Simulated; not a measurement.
def2 core potentials replace the inner electrons of Sn.

A geometry relaxed with PBE0-D3(BJ)/def2-SVP run with an electronic-structure code, charge 0, multiplicity 2:

```xyz
28

N      0.0220     1.8030     0.3849
H     -1.5064     2.3240     1.7294
H     -1.3242    -2.8601     0.8443
C     -2.1171    -2.2097     0.4402
H     -3.4051     0.1940     0.2269
H      0.7325     3.1095    -1.0906
N      1.5880    -0.9129    -0.2039
H      1.9345    -1.8703    -2.0349
C      1.1086     2.3428    -0.3834
H     -2.1000     0.9164    -0.7642
C      1.2989    -1.9702    -1.1321
H     -2.5486    -2.7272    -0.4401
H      3.6368    -0.7351    -0.6200
C     -0.6822     2.7853     1.1607
H      0.2455    -1.9173    -1.4439
C      2.9536    -0.8895     0.2392
H      1.5898     1.5428    -0.9652
H      3.1263    -0.0613     0.9460
H     -3.0425    -0.4761    -1.3787
N     -1.5896    -0.9292     0.0608
H     -2.9241    -2.1559     1.2017
H      3.2808    -1.8267     0.7380
Sn     0.0904    -0.1799     1.0711
H     -0.0407     3.3300     1.8862
H      1.8890     2.8409     0.2320
C     -2.5748    -0.0332    -0.4763
H     -1.1304     3.5531     0.4984
H      1.4891    -2.9874    -0.7266
```

### Question
Write the SMILES of this molecule.

### Answer
`C[N](C)[Sn]([N](C)C)[N](C)C`
